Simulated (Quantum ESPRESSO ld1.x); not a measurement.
Values are calculated unless marked as measured or tabulated.
All-electron atom: Np68+ in [Ar] 3d7.

Code: ld1.x of Quantum ESPRESSO 7.5. Model: Dirac Kohn-Sham, LDA (Slater exchange, Perdew-Zunger correlation), spin-unpolarised, spherical densities, point nucleus; open shells are shared between the two j in proportion to 2j + 1.

Energy parts (eV):
total: -658314
kinetic: 836113
electron-nucleus: -1572674
Hartree: 86047
exchange-correlation: -7800

Orbitals (lengths in bohr, moments of r in powers of bohr; <r^-3> diverges for s and p1/2):
| orbital | occ. | eigenvalue (eV) | <1/r> | <r^-3> | small-component weight |
|---|---|---|---|---|---|
| 1s1/2 | 2 | -123778 | 125.5 | - | 1.31e-01 |
| 2s1/2 | 2 | -27088.4 | 31.90 | - | 3.11e-02 |
| 2p1/2 | 2 | -26335.1 | 31.75 | - | 3.12e-02 |
| 2p3/2 | 4 | -22261.6 | 23.17 | 37110 | 2.63e-02 |
| 3s1/2 | 2 | -10052.9 | 12.00 | - | 1.14e-02 |
| 3p1/2 | 2 | -9736.68 | 11.89 | - | 1.13e-02 |
| 3p3/2 | 4 | -8718.89 | 9.597 | 10100 | 9.98e-03 |
| 3d3/2 | 2.8 | -8261.80 | 9.466 | 1819 | 9.78e-03 |
| 3d5/2 | 4.2 | -8049.14 | 9.010 | 1395 | 9.45e-03 |
| 4s1/2 | 0 | -5123.09 | 5.988 | - | 5.54e-03 |
| 4p1/2 | 0 | -4985.37 | 5.915 | - | 5.47e-03 |
| 4p3/2 | 0 | -4608.01 | 5.073 | 3903 | 5.02e-03 |

The highest occupied level is 3d5/2 at -8049.1 eV. Summed over all electrons, <r^2> = 0.3505 bohr^2, which gives a Langevin (diamagnetic) susceptibility term of -0.278 x 10^-6 cm^3/mol. For comparison, the ionisation energy in NIST's Atomic Spectra Database is 8130 eV (theoretical). In exact Kohn-Sham theory the highest level is minus the ionisation energy; the functional's error, spin-orbit coupling or QED terms that a run lacks, the filling of open shells and the uncertainty of a tabulated value can all part the two.

Beside tabulated values, note that spin-unpolarised runs miss the spin-polarisation part of the exchange energy of open shells.

The calculation behind this took 1 s (wall time) on one thread (processor not recorded).
